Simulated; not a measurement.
Compare A (`C[SiH]1N=C1N`) with its isomer B (`C=C1N[SiH]1N`).

Gas-phase electronic energies from the program, PBE0-D4/def2-TZVP geometries. CCSD(T)/CBS adds triple-zeta CCSD(T) − MP2 to the extrapolated MP2 energy (def2 sets, frozen cores). DFT in def2-TZVPP. B3LYP here is the variant with VWN-RPA as its local correlation; programs differ in this. Each species was taken in one conformer, which may not be the lowest.

A:

```xyz
11

C    -0.565    0.875   -1.713
Si   -0.824    0.287    0.029
N    -0.573   -1.399    0.470
C     0.367   -0.651    0.955
N     1.454   -0.976    1.665
H    -0.320    1.940   -1.736
H     0.243    0.318   -2.188
H    -1.478    0.731   -2.298
H    -1.877    1.057    0.735
H     2.017   -0.260    2.084
H     1.555   -1.923    1.997
```

B:

```xyz
11

C    -1.006   -1.504   -1.265
C    -0.593   -0.592   -0.392
N    -0.556   -0.496    1.013
Si    0.069    0.927    0.331
N     1.698    1.346    0.482
H    -0.914   -1.322   -2.327
H    -1.443   -2.446   -0.947
H    -1.009   -1.086    1.693
H    -0.699    2.188    0.396
H     2.455    0.688    0.419
H     2.000    2.297    0.596
```

Q: Which isomer does CCSD(T)/CBS put lower? Give the gap. (An estimate is asked.)

A: The calculation gave: B, by 4.7 kcal/mol.

Q: Give E(B) − E(A) in kcal/mol with HF/def2-TZVPP, PBE0-D4, PBE-D4, r2SCAN-D4, B3LYP, CCSD/def2-TZVPP, CCSD(T)/def2-TZVPP. (Best estimate.)

A: Computed: HF/def2-TZVPP -4.7, PBE0-D4 -2.7, PBE-D4 -1.6, r2SCAN-D4 -2.9, B3LYP -4.0, CCSD/def2-TZVPP -4.2, CCSD(T)/def2-TZVPP -3.5. None reverses the order clearly.

Largest T1 diagnostic: 0.014.

In def2-TZVPP, CCSD(T) changes the Hartree–Fock value by +1.2 kcal/mol (the triples alone add +0.7 kcal/mol) and MP2 changes it by +1.2 kcal/mol. From PBE to PBE0 (25 % exact exchange), in def2-TZVPP and without D4, E(B) − E(A) moves by −1.1 kcal/mol.

Wall times of runs on species here (11 atoms): PBE-D4/def2-TZVPP single point (2 runs), 2.5 to 2.9 s each; PBE0-D4/def2-TZVPP single point (2 runs), 2.7 to 3 s each; r2SCAN-D4/def2-TZVPP single point (2 runs), 4.6 to 5 s each; PBE0-D4/def2-TZVP relaxation (2 runs), 23 to 42 s each; CCSD(T)/def2-TZVPP single point (2 runs), 2.1 to 2.3 min each; PBE0-D4/def2-TZVP vibrational analysis, 2.4 min. They ran on 4 threads of Arm Neoverse V1 or Arm Neoverse V2. The hosts were shared with other jobs. The program was a development build.
